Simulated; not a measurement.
Program: an electronic-structure code. Geometries: PBE0-D4/def2-TZVP. ΔE: electronic, gas phase. CBS: MP2 limit from def2 TZ/QZ plus the TZ coupled-cluster correction, frozen cores. DFT in def2-TZVPP. B3LYP here is the variant with VWN-RPA as its local correlation; programs differ in this. Each species was taken in one conformer, which may not be the lowest.

Consider the ligand exchange at a B–C bond: `OB(O)c1ccsc1` + ethanol → `CCOB(O)O` + thiophene.

Is it downhill or uphill in electronic energy at CCSD(T)/CBS, and by how much? (Best estimate.)

The calculation gave: Downhill: ΔE = -102.3 kJ/mol.

What do these levels give: r2SCAN-D4, PBE0-D4, B3LYP-D4, ωB97M-V, CCSD(T)/def2-TZVPP, HF/CBS(def2)? (An estimate is asked.)

Computed: r2SCAN-D4 -102.9, PBE0-D4 -98.1, B3LYP-D4 -103.1, ωB97M-V -104.6, CCSD(T)/def2-TZVPP -102.6, HF/CBS(def2) -122.8 kJ/mol.

Largest T1 diagnostic among the species: 0.013.

In def2-TZVPP, CCSD(T) changes the Hartree–Fock value by +19.6 kJ/mol (the triples alone add +3.6 kJ/mol) and MP2 changes it by +21.8 kJ/mol. From PBE to PBE0 (25 % exact exchange), in def2-TZVPP and without D4, ΔE moves by −5.1 kJ/mol. The D4 term adds +4.3 kJ/mol with B3LYP and +2.6 kJ/mol with PBE0; it sums over pairs of atoms, weighted by their polarisabilities, and B3LYP, whose exchange is more repulsive, gets the larger term.

Wall times of runs on species here (9 to 13 atoms): PBE0-D4/def2-TZVPP single point (4 runs), 2.2 to 3.7 s each on 2 to 4 threads, plus one NVIDIA H100 GPU for 2 of the runs; PBE0-D4/def2-TZVP vibrational analysis (2 runs), 63 s to 1.9 min each on 2 to 4 threads. They ran on AMD EPYC 7R13 or AMD EPYC 7R43 (where recorded). Some hosts and some GPUs were shared with other jobs. The program was a development build.
